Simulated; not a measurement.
A set of 12 reactions (substitution), with CCSD(T)/CBS values in kJ/mol:

```csv
reaction,ΔE
`CC(=N)CI` + HBr → `CC(=N)CBr` + HI,15.7
`CC[O][SbH][CH3]` + `OC(=S)S` → `CCOC(=S)S` + `[CH3][SbH][OH]`,6.7
`C[O][SnH2][Se]C` + `CO[SiH](O)Cl` → `CO[SiH](Cl)OC` + `C[O][SnH2][SeH]`,52.4
`[AlH2]/[CH]=C/Cl` + CH₃OH → `CO/C=C/Cl` + `[AlH3]`,88.9
`N#CCCO` + HBr → `N#CCBr` + CH₃OH,48.6
`CCCCC(C)CC` + `OC(O)[SeH]` → `COC(O)[SeH]` + `CCCCC(C)C`,37.2
`OCC1CO1` + H₂Se → `[SeH]C1CO1` + CH₃OH,36.5
`Cc1ccncc1` + `NB(N)O` → `COB(N)N` + `c1ccncc1`,66.1
`C[B]([AlH2])[GeH3]` + `C[SeH]` → `C[Se]C` + `[AlH2][BH][GeH3]`,41.2
`B[CH]([SiH3])[GeH3]` + HCl → `BC([SiH3])Cl` + GeH₄,83.1
`FC1CCC1` + NH₃ → `NC1CCC1` + H–F,-4.3
`CN[Si](F)(F)F` + `C[NH][AlH][NH2]` → `C[N](C)[AlH][NH2]` + `N[Si](F)(F)F`,-11.4
```

Isolated molecules relaxed with PBE0-D4/def2-TZVP; ΔE leaves out vibrations. CCSD(T)/CBS adds triple-zeta CCSD(T) − MP2 to the extrapolated MP2 energy (def2 sets, frozen cores). This one scheme is used for every species. Double bonds are as drawn, so ΔE can hold a change between cis and trans. DFT in def2-TZVPP. B3LYP here is the variant with VWN-RPA as its local correlation; programs differ in this. Elements past krypton have def2 core potentials. For Br, Ge, I, Sb, Se, Sn outer-core shells are correlated without core-valence functions, which leaves a few kJ/mol of doubt a bond. Scalar relativity is left out up to krypton. One conformer a species, not always the lowest.

(1) Give the mean, mean absolute and largest difference (level minus CCSD(T)/CBS, kJ/mol) for: r2SCAN-D4, ωB97M-V, PBE, r2SCAN, PBE0, B3LYP, HF/def2-TZVPP, MP2/def2-TZVPP, SCS-MP2/def2-TZVPP, CCSD/def2-TZVPP, CCSD(T)/def2-TZVPP, SCS-MP2/def2-QZVPP, MP2/CBS(def2), CCSD/CBS(def2). (An estimate is asked.)

The largest T1 diagnostic in the set is 0.017, for `OC(=S)S` (customary mark 0.02).

CCSD(T)/CBS is a level of theory with its own doubt, and the functionals carry their triple-zeta basis error, so these figures describe this set and don't rank the functionals.

Results:

(1) The calculation gave: 
```csv
level,mean,mean absolute,largest
r2SCAN-D4,-0.9,4.1,12.9
ωB97M-V,-1.0,4.5,10.4
PBE,-2.9,6.0,-17.6
r2SCAN,-1.2,4.4,14.1
PBE0,-1.6,4.2,-11.8
B3LYP,-4.3,8.1,-20.8
HF/def2-TZVPP,-4.6,11.7,20.4
MP2/def2-TZVPP,0.4,3.4,6.5
SCS-MP2/def2-TZVPP,-1.9,2.2,-4.9
CCSD/def2-TZVPP,-1.1,2.9,-6.2
CCSD(T)/def2-TZVPP,-1.0,1.8,-4.4
SCS-MP2/def2-QZVPP,-1.4,1.6,-4.4
MP2/CBS(def2),1.4,4.6,-8.0
CCSD/CBS(def2),-0.1,1.4,-2.5
```

Wall times of runs on species here (2 to 26 atoms): PBE0-D4/def2-TZVPP single point (45 runs), 0.15 to 14 s each on 2 to 6 threads, plus one NVIDIA H100 GPU for 8 of the runs; B97M-V/def2-TZVPP single point (35 runs), 0.45 to 19 s each on 2 to 6 threads, plus one NVIDIA H100 GPU for 3 of the runs; MP2/def2-QZVPP single point (35 runs), 3.3 to 49 s each on 2 to 6 threads, plus one NVIDIA H100 GPU for 10 of the runs; PBE0-D4/def2-TZVP vibrational analysis (33 runs), 1.2 s to 7.6 min each on 2 to 4 threads, plus one NVIDIA H100 GPU for one of the runs. They ran on various AMD EPYC, Arm Neoverse and Intel Xeon processors (where recorded). Some hosts and some GPUs were shared, and the program was a development build.
